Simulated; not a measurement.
input.yaml

```yaml
crystal:
  periodic: [false, false, false]
  atoms:
    - { symbol: B, position_ang: [-0.4416, -0.4783, -0.5292] }
    - { symbol: F, position_ang: [0.0883, 0.9074, -1.3252] }
    - { symbol: Cl, position_ang: [0.3846, -1.8606, -1.1647] }
    - { symbol: Cl, position_ang: [-2.1637, -0.4087, -0.3405] }
    - { symbol: H, position_ang: [0.5524, 1.1079, -0.2275] }
    - { symbol: "N", position_ang: [0.4416, 0.3027, 0.8337] }
    - { symbol: H, position_ang: [-0.1303, 0.6104, 1.6049] }
    - { symbol: H, position_ang: [1.2687, -0.1807, 1.1486] }
magnetization:
  spin_polarized: true
basis:
  gaussian: { orbitals: "6-31G*" }
hamiltonian:
  xc: b3lyp
  dispersion: d4
relax:
  f_tol: 0.15
  max_steps: 25
  restrain:
    - { distance: [0, 5], at: 2.85, k: 30.0 }
    - { distance: [4, 1], at: 2.18, k: 30.0 }
    - { distance: [0, 1], at: 1.41, k: 30.0 }
    - { distance: [4, 5], at: 1.02, k: 30.0 }
```

Command:

```bash
$ dft run input.yaml --threads 2 --pin off --max-ram 3072MiB --backend cpu --events-out ev --progress --plain --runs-dir out
```

Hardware: 2 threads of Arm Neoverse V2, on a shared host.

Roughly how long does this run take, and how much memory?

29 s, with a peak of 0.26 GiB, for 9 ionic steps.
